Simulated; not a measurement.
Appearance energy of a fragment ion: C3H3F3O2 → [CF3]+ + C2H3O2 + e⁻

Species: C3H3F3O2 (methyl trifluoroacetate) `COC(=O)C(F)(F)F`, singlet; [CF3]+ `F[C+](F)F`, singlet; C2H3O2 `CO[C]=O`, doublet. 

Shapes, held fixed at every level: PBE0-D4/def2-TZVP. Flexible molecules stand in one conformer, not always the lowest. Programs: an electronic-structure code. Electronic energies: no zero-point or thermal term.

```json
{"level": "HF/def2-SVP", "kind": "Hartree–Fock", "ΔE (eV)": "+12.04", "less CCSD(T)/CBS estimate": "-1.08"}
{"level": "PBE-D4/def2-TZVPP", "kind": "GGA", "ΔE (eV)": "+12.71", "less CCSD(T)/CBS estimate": "-0.41"}
{"level": "r2SCAN-D4/def2-TZVPP", "kind": "meta-GGA", "ΔE (eV)": "+12.80", "less CCSD(T)/CBS estimate": "-0.32"}
{"level": "B3LYP-D4/def2-TZVPP", "kind": "global hybrid", "ΔE (eV)": "+12.93", "less CCSD(T)/CBS estimate": "-0.19"}
{"level": "r2SCAN0-D4/def2-TZVPP", "kind": "global hybrid", "ΔE (eV)": "+12.93", "less CCSD(T)/CBS estimate": "-0.19"}
{"level": "wB97X-V/def2-TZVPP", "kind": "range-separated hybrid", "ΔE (eV)": "+13.00", "less CCSD(T)/CBS estimate": "-0.12"}
{"level": "CCSD/def2-SVP", "kind": "coupled cluster or CI", "ΔE (eV)": "+12.74", "less CCSD(T)/CBS estimate": "-0.38"}
{"level": "CCSD(T)/CBS estimate", "kind": "coupled cluster or CI", "ΔE (eV)": "+13.12", "less CCSD(T)/CBS estimate": "0.00"}
```

The highest level, CCSD(T)/CBS estimate, gives ΔE = +13.12 eV; the levels span +12.04 to +13.12. The column of differences is taken from that level and isn't an error. No measured value is set beside it here. Open shells run unrestricted unless RO is named. The CBS estimate extrapolates MP2 from def2-TZVPP and def2-QZVPP and adds CCSD(T) − MP2 in the triple-zeta set, cores frozen. The onset seen in experiment also holds zero-point changes and kinetic shifts.

Timing: 21 of the runs behind this (inputs of 4 to 11 atoms) needed 0.95 s to 2.5 min of wall time each (median 3.3 s), on 2 threads of AMD EPYC 7R13 (where recorded), plus one NVIDIA H100 GPU for 7 of the runs. For example: PBE-D4/def2-TZVPP single point (3 runs), 1.4 to 4.4 s each on 2 threads, plus one NVIDIA H100 GPU for one of the runs; PBE0-D4/def2-TZVP vibrational analysis (3 runs), 14 s to 2.5 min each on 2 threads, plus one NVIDIA H100 GPU for one of the runs. Each time covers all that its run computed. Some hosts and some GPUs were shared, and the program was a development build.
